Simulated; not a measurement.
Species: Og I. Configuration: [Rn] 5f14 6d10 7s2 7p6 (a chosen configuration; the ground configuration is not known).

Method: scalar-relativistic Kohn-Sham, BLYP, spin-polarised, spherical densities, point nucleus; computed with a radial shooting solver on a logarithmic mesh with Libxc functionals.

Energy parts (hartree):
total: -54495.2307
kinetic: 79199.0294
electron-nucleus: -151779.1467
Hartree: 18848.5170
exchange-correlation: -763.6304

Orbitals (lengths in bohr, moments of r in powers of bohr; r(90%) holds 90 % of the orbital's charge):
| orbital | occ. | eigenvalue (hartree) | r(90%) |
|---|---|---|---|
| 1s | 2 | -8308.364 | 0.0168 |
| 2s | 2 | -1742.827 | 0.0583 |
| 2p | 6 | -1231.941 | 0.0640 |
| 3s | 2 | -472.9765 | 0.143 |
| 3p | 6 | -338.1945 | 0.164 |
| 3d | 10 | -269.6051 | 0.157 |
| 4s | 2 | -139.3048 | 0.295 |
| 4p | 6 | -96.01366 | 0.344 |
| 4d | 10 | -69.99711 | 0.363 |
| 4f | 14 | -46.95778 | 0.353 |
| 5s | 2 | -38.60686 | 0.567 |
| 5p | 6 | -24.04740 | 0.675 |
| 5d | 10 | -14.36323 | 0.768 |
| 5f | 14 | -5.66548 | 0.909 |
| 6s | 2 | -8.31634 | 1.11 |
| 6p | 6 | -4.09800 | 1.41 |
| 6d | 10 | -1.31314 | 1.89 |
| 7s | 2 | -1.04604 | 2.52 |
| 7p | 6 | -0.25441 | 4.03 |

The highest occupied level is 7p at -6.923 eV. Summed over all electrons, <r^2> = 98.21 bohr^2, which gives a Langevin (diamagnetic) susceptibility term of -77.8 x 10^-6 cm^3/mol.

The run behind this took 0.42 s on one thread of Arm Neoverse V2. The host was shared, so the time is rough.
